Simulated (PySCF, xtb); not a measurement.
**Two structures of CH3ClSi2**

Structure a: a singlet given by its coordinates. Structure b: `[Si]=C[SiH2]Cl`, a singlet. Both are isolated molecules in the gas phase, relaxed with BLYP-D3(BJ)/def2-SVP; the shapes shown needn't be the lowest conformers.

a (Å):

```tsv
atom	x (Å)	y (Å)	z (Å)
C	0.6605	-0.3864	0.0343
Cl	-1.6988	-0.0061	2.4420
Si	-0.2168	-1.0972	1.4346
Si	-0.1867	-1.4294	-1.1223
H	0.4365	-1.9654	2.4574
H	1.4049	0.4136	-0.0587
H	-0.9775	-2.1235	0.4765
```

Close contacts (Å): C1–Si3 1.80, C1–Si4 1.77, Cl2–Si3 2.10, Si3–Si4 2.58, C1–H6 1.10, Si3–H5 1.49, Si3–H7 1.60, Si4–H7 1.91.

b (Å):

```xyz
7

C     0.0885   -1.0757    1.8144
Cl   -1.7458   -1.7126   -0.8556
Si    1.4467   -2.0609    2.2283
Si   -0.0304   -0.8179   -0.0237
H    -0.6907   -0.5979    2.4335
H    -0.0817    0.6303   -0.3982
H     1.1726   -1.4505   -0.6672
```

Task: Estimate E(b) − E(a) at the level CCSD(T)/def2-SVP + ΔMP2/def2-TZVPP.

Result: CCSD(T)/def2-SVP + ΔMP2/def2-TZVPP gives E(b) − E(a) = +1.67 kJ/mol, slightly favouring structure a, which is too small a margin to settle the true order.

How the difference moves with the method:

| level | geometry | E(b) − E(a) (kJ/mol) | departure from the last row (kJ/mol) | job, with rough time for the two |
| --- | --- | --- | --- | --- |
| BLYP-D3(BJ)/def2-SVP | BLYP-D3(BJ)/def2-SVP | +1.24 | −0.43 | optimisation, 87 s |
| HF/def2-SVP | BLYP-D3(BJ)/def2-SVP | −26.30 | −27.97 | part of the CCSD(T) run |
| MP2/def2-SVP | BLYP-D3(BJ)/def2-SVP | +0.69 | −0.98 | part of the CCSD(T) run |
| CCSD(T)/def2-SVP | BLYP-D3(BJ)/def2-SVP | −3.84 | −5.51 | single point |
| CCSD(T)/def2-SVP + ΔMP2/def2-TZVPP | BLYP-D3(BJ)/def2-SVP | +1.67 |  | single point, 43 s |

The largest departure from CCSD(T)/def2-SVP + ΔMP2/def2-TZVPP is that of HF/def2-SVP, 27.97 kJ/mol. No reliable frequencies are at hand for a or b, so they aren't confirmed as minima. Levels run at GFN2-xTB geometries aren't shown. The last row adds to CCSD(T) the change of the MP2 difference between the two basis sets, here +5.51 kJ/mol.

The correlated steps freeze 16 core orbitals. Codes used: PySCF 2.14.0, xtb 6.7.1; the last row on 2 threads of Arm Neoverse V2 on a shared host.

Wall time of the runs with 7 atoms in the input: PySCF (9 runs), 0.67 s to 3.9 min each. They ran on 2 threads of Arm Neoverse V2. The machines were shared with other jobs, which can slow a run.
